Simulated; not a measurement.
The numbers below are computed, except where a source is named.
All-electron atom: Ac in [Rn] 6d1 7s2. Code: a radial shooting solver on a logarithmic mesh with Libxc functionals. Model: Dirac Kohn-Sham, LDA (Slater exchange, VWN5 correlation), spin-unpolarised, spherical densities, point nucleus; open shells are shared between the two j in proportion to 2j + 1.

Unscreened Slater integrals over Kohn-Sham orbitals (hartree). Large and small components are both included. Empty in this configuration: 7p1/2.

integral            value
F0(6d5/2,6d5/2)   0.25063
F2(6d5/2,6d5/2)   0.12734
F4(6d5/2,6d5/2)  0.082832
F0(6d5/2,6d3/2)   0.25768
F2(6d5/2,6d3/2)   0.13093
G2(6d5/2,6d3/2)   0.13067
G4(6d5/2,6d3/2)  0.085120
F0(6d5/2,7s1/2)   0.22462
G2(6d5/2,7s1/2)  0.094933
F0(6d5/2,6p3/2)   0.30663
F2(6d5/2,6p3/2)   0.13248
G1(6d5/2,6p3/2)   0.13641
G3(6d5/2,6p3/2)  0.084626
F0(6d5/2,7p1/2)   0.18698
G3(6d5/2,7p1/2)  0.048818
F0(6d3/2,6d3/2)   0.26538
F2(6d3/2,6d3/2)   0.13539
F0(6d3/2,7s1/2)   0.22912
G2(6d3/2,7s1/2)  0.090896
F0(6d3/2,6p3/2)   0.32025
F2(6d3/2,6p3/2)   0.14409
G1(6d3/2,6p3/2)   0.15586
G3(6d3/2,6p3/2)  0.096462
F0(6d3/2,7p1/2)   0.18940
G1(6d3/2,7p1/2)  0.066350
F0(7s1/2,7s1/2)   0.20916
F0(7s1/2,6p3/2)   0.25639
G1(7s1/2,6p3/2)  0.029000
F0(7s1/2,7p1/2)   0.17936
G1(7s1/2,7p1/2)   0.11089
F0(6p3/2,6p3/2)   0.43928
F2(6p3/2,6p3/2)   0.23917
F0(6p3/2,7p1/2)   0.20316
G2(6p3/2,7p1/2)  0.011016
F0(7p1/2,7p1/2)   0.16077

Timing: the calculation behind this needed 0.22 s of wall time on one thread (processor not recorded).
